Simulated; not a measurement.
All-electron atom: the sulfur ion S4+ in [He] 2s2 2p5.5 3s2 3p0.5 (fractional occupations, a model configuration). Calculated with a radial shooting solver on a logarithmic mesh with Libxc functionals: non-relativistic Kohn-Sham, r2SCAN, spin-polarised, spherical densities, point nucleus; open shells are filled with parallel spins first; meta-GGA in the generalised Kohn-Sham scheme.

Normalised radial functions P(r) = r R(r), r in bohr:

r	3p up
0.00561	0.0015
0.007132	0.0023
0.008995	0.0037
0.01134	0.0057
0.01431	0.0089
0.01819	0.0139
0.02293	0.0213
0.02892	0.0324
0.03677	0.0492
0.04637	0.0726
0.05848	0.1051
0.07434	0.1503
0.09375	0.2060
0.1182	0.2720
0.1491	0.3429
0.1895	0.4088
0.239	0.4457
0.3015	0.4311
0.3832	0.3349
0.4833	0.1492
0.6095	-0.1166
0.7748	-0.4344
0.9771	-0.7150
1.232	-0.8756
1.554	-0.8548
1.976	-0.6537
2.491	-0.3856
3.142	-0.1672
3.994	-0.0480
5.037	-0.0091

3p up: eigenvalue -56.362 eV, 1 radial node at r = 0.554 bohr, <r> = 1.52 bohr, 90 % of the charge inside 2.27 bohr.

Timing: the run behind this took 0.08 s of wall time on one thread of Arm Neoverse V2. The host was shared with other jobs, which can slow a run.
